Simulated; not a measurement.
The numbers below are computed, except where a source is named.
No49+, 53 electrons, occupied as [Kr] 4d10 4f7.

Code: a radial shooting solver on a logarithmic mesh with Libxc functionals. Model: scalar-relativistic Kohn-Sham, LB94 model potential, spin-polarised, spherical densities, finite nucleus; open shells are filled with parallel spins first (spin-orbit coupling, left out, can overturn this in heavy ions); Fermi nuclear charge, rms radius 5.9 fm (estimated from 0.836 A^(1/3) + 0.57 fm).

Energy parts (eV):
kinetic: 1187919.45
electron-nucleus: -2347143.69
Hartree: 219995.78
(The LB94 potential has no energy functional, so no total or exchange-correlation energy is given.)

Orbitals (lengths in bohr, moments of r in powers of bohr):
[
 {"orbital": "1s down", "occ.": "1", "eigenvalue (eV)": "-152630.6", "<1/r>": "150.0", "<r^4>": "1.099e-07"},
 {"orbital": "1s up", "occ.": "1", "eigenvalue (eV)": "-152630.6", "<1/r>": "150.0", "<r^4>": "1.099e-07"},
 {"orbital": "2s down", "occ.": "1", "eigenvalue (eV)": "-31554.37", "<1/r>": "35.45", "<r^4>": "0.00001420"},
 {"orbital": "2s up", "occ.": "1", "eigenvalue (eV)": "-31553.96", "<1/r>": "35.45", "<r^4>": "0.00001420"},
 {"orbital": "2p down", "occ.": "3", "eigenvalue (eV)": "-25576.81", "<1/r>": "27.68", "<r^4>": "0.00001460"},
 {"orbital": "2p up", "occ.": "3", "eigenvalue (eV)": "-25576.44", "<1/r>": "27.68", "<r^4>": "0.00001460"},
 {"orbital": "3s up", "occ.": "1", "eigenvalue (eV)": "-9838.050", "<1/r>": "12.95", "<r^4>": "0.0004915"},
 {"orbital": "3s down", "occ.": "1", "eigenvalue (eV)": "-9836.510", "<1/r>": "12.96", "<r^4>": "0.0004898"},
 {"orbital": "3p up", "occ.": "3", "eigenvalue (eV)": "-8211.757", "<1/r>": "10.82", "<r^4>": "0.0006357"},
 {"orbital": "3p down", "occ.": "3", "eigenvalue (eV)": "-8209.043", "<1/r>": "10.83", "<r^4>": "0.0006328"},
 {"orbital": "3d up", "occ.": "5", "eigenvalue (eV)": "-7030.982", "<1/r>": "9.900", "<r^4>": "0.0004942"},
 {"orbital": "3d down", "occ.": "5", "eigenvalue (eV)": "-7029.311", "<1/r>": "9.908", "<r^4>": "0.0004913"},
 {"orbital": "4s up", "occ.": "1", "eigenvalue (eV)": "-4099.261", "<1/r>": "5.886", "<r^4>": "0.008371"},
 {"orbital": "4s down", "occ.": "1", "eigenvalue (eV)": "-4082.506", "<1/r>": "5.878", "<r^4>": "0.008405"},
 {"orbital": "4p up", "occ.": "3", "eigenvalue (eV)": "-3544.105", "<1/r>": "5.073", "<r^4>": "0.01163"},
 {"orbital": "4p down", "occ.": "3", "eigenvalue (eV)": "-3528.672", "<1/r>": "5.062", "<r^4>": "0.01170"},
 {"orbital": "4d up", "occ.": "5", "eigenvalue (eV)": "-3084.331", "<1/r>": "4.644", "<r^4>": "0.01288"},
 {"orbital": "4d down", "occ.": "5", "eigenvalue (eV)": "-3069.156", "<1/r>": "4.633", "<r^4>": "0.01298"},
 {"orbital": "4f up", "occ.": "7", "eigenvalue (eV)": "-2659.328", "<1/r>": "4.358", "<r^4>": "0.01022"},
 {"orbital": "4f down", "occ.": "0", "eigenvalue (eV)": "-2644.364", "<1/r>": "4.359", "<r^4>": "0.01030"},
 {"orbital": "5s up", "occ.": "0", "eigenvalue (eV)": "-2224.610", "<1/r>": "3.192", "<r^4>": "0.08031"},
 {"orbital": "5s down", "occ.": "0", "eigenvalue (eV)": "-2217.480", "<1/r>": "3.185", "<r^4>": "0.08094"},
 {"orbital": "5p up", "occ.": "0", "eigenvalue (eV)": "-1991.180", "<1/r>": "2.851", "<r^4>": "0.1088"},
 {"orbital": "5p down", "occ.": "0", "eigenvalue (eV)": "-1984.770", "<1/r>": "2.844", "<r^4>": "0.1098"}
]

The highest occupied level is 4f up at -2659.3 eV. Spin moment in Bohr magnetons: 7. The electron density at the nucleus is 1.637e+07 e/bohr^3 (large components only). The spin density at the nucleus is -97.0 e/bohr^3 (1s 0.7, 2s 24.9, 3s -331.3, 4s 208.6). The density falls to 0.001 e/bohr^3 at r = 0.86 bohr.

The calculation behind this took 0.22 s (wall time) on one thread (processor not recorded).
